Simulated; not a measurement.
Reactions of CHF$_{2}$NSi, SMILES `N#C[SiH](F)F`.

Isolated molecules relaxed with PBE0-D4/def2-TZVP; ΔE leaves out vibrations. CBS: MP2 limit from def2 TZ/QZ plus the TZ coupled-cluster correction, frozen cores. Small cases extrapolate CCSD(T) itself. Functionals use def2-TZVPP. No spin–orbit coupling; open shells (•) take unrestricted orbitals. Spin–orbit coupling would lower the free atoms: a little for C, F, Si. One conformer a species, not always the lowest.

```csv
reaction,HF/CBS(def2) (kcal/mol),MP2/CBS(def2) (kcal/mol),PBE0-D4 (kcal/mol),B2PLYP (kcal/mol),CCSD(T)/CBS(def2) (kcal/mol)
`N#C[SiH](F)F` → H• + `N#C[Si](F)F`•,83.3,101.9,97.7,101.2,104.4
`N#C[SiH](F)F` → `F[Si]F` + `C#N`,42.9,45.0,42.3,39.8,42.1
`N#C[SiH](F)F` → F• + `N#C[SiH]F`•,123.2,173.1,154.1,158.2,163.2
`N#C[SiH](F)F` + `C=C[SiH3]` → `C=C[SiH2][SiH](F)F` + `C#N`,14.1,11.8,7.4,11.3,10.2
`N#C[SiH](F)F` + `CN[SiH2]O` → `CN([SiH2]O)[SiH](F)F` + `C#N`,-11.6,-13.6,-12.7,-11.7,-13.7
`N#C[SiH](F)F` → C• + 2 F• + H• + N• + Si•,456.4,681.8,642.0,645.9,652.2
`N#C[SiH](F)F` + CH₄ → `C[SiH](F)C#N` + H–F,38.0,32.3,30.5,34.5,32.3
`N#C[SiH](F)F` + `OBO` → `N#COBO` + `F[SiH2]F`,28.7,33.3,27.9,30.1,32.3
`N#C[SiH](F)F` + `OC(F)[SiH3]` → `N#COC(F)[SiH3]` + `F[SiH2]F`,28.7,32.0,27.3,29.0,31.1
```

Largest T1 diagnostic: 0.022, for `N#C[SiH]F`•.

Extrapolated directly: `N#C[SiH](F)F` → `F[Si]F` + `C#N`; `N#C[SiH](F)F` → C• + 2 F• + H• + N• + Si•.

Wall times of runs on species here (2 to 14 atoms): PBE0-D4/def2-TZVPP single point (17 runs), 0.15 to 4.9 s each on 2 to 4 threads, plus one NVIDIA H100 GPU for 2 of the runs; PBE0-D4/def2-TZVP vibrational analysis (13 runs), 1.2 s to 3.3 min each on 2 to 4 threads. They ran on various AMD EPYC and Arm Neoverse processors (where recorded). Some hosts and some GPUs were shared, so the times are rough. The program was a development build.
